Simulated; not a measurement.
The nickel ion Ni3+, 25 electrons, occupied as [Ne] 3s2 3p5.75 3d7.25 (fractional occupations, a model configuration).

All-electron calculation, scalar-relativistic Kohn-Sham, LDA (Slater exchange, VWN5 correlation), spin-polarised, spherical densities, finite nucleus; open shells are filled with parallel spins first; Fermi nuclear charge, rms radius 3.7757 fm. Program: a radial shooting solver on a logarithmic mesh with Libxc functionals.

Energy parts (Ry):
total: -3030.36951
kinetic: 3071.29470
electron-nucleus: -7205.97597
Hartree: 1223.69278
exchange-correlation: -119.38103

Orbitals (lengths in bohr, moments of r in powers of bohr):
orbital  occ.  eigenvalue (Ry)     <r^2>
1s up       1        -605.3795  0.003947
1s down     1        -605.3671  0.003947
2s up       1        -75.06956   0.07115
2s down     1        -74.92929   0.07100
2p up       3        -65.09164   0.05709
2p down     3        -64.97876   0.05693
3s up       1        -11.16471    0.6242
3s down     1        -10.89711    0.6290
3p up       3         -8.26288    0.6940
3p down  2.75         -8.00226    0.7026
3d up       5         -3.60299    0.9907
3d down  2.25         -3.36071     1.047

The highest occupied level is 3d down at -45.725 eV. Summed over all electrons, <r^2> = 13.07 bohr^2, which gives a Langevin (diamagnetic) susceptibility term of -10.3 x 10^-6 cm^3/mol. The electron density at the nucleus is 1.967e+04 e/bohr^3 (large components only).

Run on one thread of a shared host, so times are rough (Arm Neoverse V2): 0.13 s of CPU time, 0.13 s wall, 16 iterations on 2189 mesh points.
